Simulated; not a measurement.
Mo25+, 17 electrons, occupied as [He] 2s2 2p5 3s2 3p5 4p1 (not the ground configuration). Method: scalar-relativistic Kohn-Sham, LDA (Slater exchange, Perdew-Wang correlation), spin-polarised, spherical densities, finite nucleus; open shells are filled with parallel spins first (spin-orbit coupling, left out, can overturn this in heavy ions); Fermi nuclear charge, rms radius 4.4091 fm; computed with a radial shooting solver on a logarithmic mesh with Libxc functionals.

Normalised radial functions P(r) = r R(r), r in bohr:

```
   r/bohr * 3d down (the largest magnitude, 1.77, reaches the edge; | marks zero)
 0.004485 *
 0.006428 *
 0.009213 *
  0.01321 *
  0.01893 *
  0.02713 |*
  0.03889 |  *
  0.05574 |     *
  0.07989 |            *
   0.1145 |                         *
   0.1641 |                                         *
   0.2352 |                                                      *
   0.3372 |                                                    *
   0.4833 |                                *
   0.6927 |           *
   0.9929 | *
    1.423 *
     2.04 *
```

3d down (empty): eigenvalue -1219.3 eV, 0 radial nodes, <r> = 0.326 bohr, 90 % of the charge inside 0.499 bohr.

Run time: the calculation behind this needed 0.13 s on one thread (processor not recorded).
